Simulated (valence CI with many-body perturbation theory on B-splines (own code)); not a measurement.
**Which ion has this spectrum?**

A relativistic CI+MBPT calculation for an atom or ion with 40 electrons gives these levels (Ry):

| J | Parity | E | g |
| --- | --- | --- | --- |
| 0 | even | 0.000 |  |
| 1 | even | 14.600 | 1.49 |
| 4 | even | 15.278 | 1.04 |
| 2 | even | 15.524 | 1.16 |
| 3 | even | 15.672 | 1.08 |
| 2 | even | 29.633 | 1.36 |
| 0 | even | 29.700 |  |
| 4 | even | 29.882 | 1.12 |
| 3 | even | 29.981 | 1.19 |
| 5 | even | 30.163 | 1.08 |
| 6 | even | 30.347 | 1.05 |
| 1 | even | 30.505 | 1.00 |
| 3 | even | 30.582 | 1.02 |
| 4 | even | 30.690 | 1.03 |

The energies are calculated, and their last digits are not significant.

(1) Which is it?
A. Mc75+
B. Og78+
C. Ts77+
D. Lv76+

Results:

(1) B. Og78+, ground level (4d3/2^4) J=0.

The calculation behind this took 37 s on one thread of Intel Xeon at 2.3 GHz. The host was shared with other jobs, which can slow a run.
